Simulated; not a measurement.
Values are calculated unless marked as measured or tabulated.
All-electron atom: Pa32+ in [Kr] 4d10 4f13.

Code: a radial shooting solver on a logarithmic mesh with Libxc functionals. Model: scalar-relativistic Kohn-Sham, SCAN, spin-polarised, spherical densities, finite nucleus; open shells are filled with parallel spins first (spin-orbit coupling, left out, can overturn this in heavy ions); meta-GGA in the generalised Kohn-Sham scheme; Fermi nuclear charge, rms radius 5.6995 fm.

Energy parts (eV):
| part | energy |
|---|---|
| total | -726751.07 |
| kinetic | 851709.39 |
| electron-nucleus | -1777384.09 |
| Hartree | 210531.30 |
| exchange-correlation | -11607.68 |

Orbitals (lengths in bohr, moments of r in powers of bohr; r(max) is where P^2 peaks; r(90%) holds 90 % of the orbital's charge):
| orbital | occ. | eigenvalue (eV) | r(max) | <r^2> | r(90%) |
|---|---|---|---|---|---|
| 1s down | 1 | -114010.3 | 0.008288 | 0.0002701 | 0.0257 |
| 1s up | 1 | -114010.3 | 0.008288 | 0.0002701 | 0.0257 |
| 2s up | 1 | -22060.22 | 0.04908 | 0.004035 | 0.0909 |
| 2s down | 1 | -22060.13 | 0.04908 | 0.004034 | 0.0909 |
| 2p up | 3 | -18565.31 | 0.04182 | 0.003587 | 0.0885 |
| 2p down | 3 | -18565.23 | 0.04182 | 0.003587 | 0.0885 |
| 3s up | 1 | -6273.423 | 0.1387 | 0.02575 | 0.220 |
| 3s down | 1 | -6272.310 | 0.1386 | 0.02574 | 0.220 |
| 3p up | 3 | -5294.961 | 0.1411 | 0.02747 | 0.230 |
| 3p down | 3 | -5293.682 | 0.1411 | 0.02747 | 0.230 |
| 3d up | 5 | -4430.466 | 0.1154 | 0.02286 | 0.216 |
| 3d down | 5 | -4429.341 | 0.1154 | 0.02285 | 0.216 |
| 4s up | 1 | -2270.800 | 0.3078 | 0.1167 | 0.459 |
| 4s down | 1 | -2268.452 | 0.3079 | 0.1168 | 0.459 |
| 4p up | 3 | -1944.315 | 0.3272 | 0.1338 | 0.494 |
| 4p down | 3 | -1942.100 | 0.3273 | 0.1339 | 0.494 |
| 4d up | 5 | -1610.452 | 0.3288 | 0.1427 | 0.519 |
| 4d down | 5 | -1608.251 | 0.3289 | 0.1429 | 0.519 |
| 4f up | 7 | -1260.409 | 0.2830 | 0.1343 | 0.520 |
| 4f down | 6 | -1257.966 | 0.2830 | 0.1345 | 0.521 |

The highest occupied level is 4f down at -1258.0 eV. For comparison, the ionisation energy in NIST's Atomic Spectra Database is 1220 eV (theoretical). In exact Kohn-Sham theory the highest level is minus the ionisation energy, but local and semilocal functionals leave it too shallow, through self-interaction and a potential that decays too fast; potentials with the right tail come closer. Summed over all electrons, <r^2> = 4.687 bohr^2, which gives a Langevin (diamagnetic) susceptibility term of -3.71 x 10^-6 cm^3/mol. The density falls to 0.001 e/bohr^3 at r = 1.11 bohr. The spin density at the nucleus is -20.15 e/bohr^3 (1s -0.02, 2s -5.09, 3s -34.21, 4s 19.16). The electron density at the nucleus is 6.283e+06 e/bohr^3 (large components only). Spin moment in Bohr magnetons: 1.

Empty levels of this run are not shown, since the potential may be unsettled where no density lies.

Run time: the calculation behind this needed 0.18 s of wall time on one thread (processor not recorded).
